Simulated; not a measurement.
Polarisability of neutral berkelium, [Rn] 5f9 7s2, at imaginary frequency. Method: scalar-relativistic Kohn-Sham, PBE, spin-polarised, spherical densities, finite nucleus; open shells are filled with parallel spins first (spin-orbit coupling, left out, can overturn this in heavy ions); Fermi nuclear charge, rms radius 5.82 fm (estimated from 0.836 A^(1/3) + 0.57 fm); computed with a radial shooting solver on a logarithmic mesh with Libxc functionals. Response by self-consistent Sternheimer equations with the Hartree and adiabatic LDA kernel, the relativistic mass of each level held fixed and spin-orbit coupling left out.

w (hartree)  alpha1(iw) (bohr^3)
0.00266                    132.9
0.0143                     131.4
0.0360                     123.9
0.0697                     105.1
0.118                      77.32
0.186                      50.68
0.280                      31.54
0.413                      19.72
0.605                      12.67
0.892                      8.247
1.35                       5.196
2.12                       2.994
3.59                       1.475
6.94                      0.5500
17.5                      0.1210

Static values: alpha1 = 133.0 bohr^3 (19.70 angstrom^3; uncoupled 251.3). C6 = 1988, triple-dipole C9 = 185900 atomic units. One-pole (London) frequency 4 C6 / (3 alpha1^2) = 0.150 hartree, against 0.073 for minus the highest occupied eigenvalue. Recommended static value: 125 bohr^3 (Schwerdtfeger and Nagle, 2023 table).

Cost: the calculation behind this needed 2.8 s of wall time on one thread (processor not recorded).
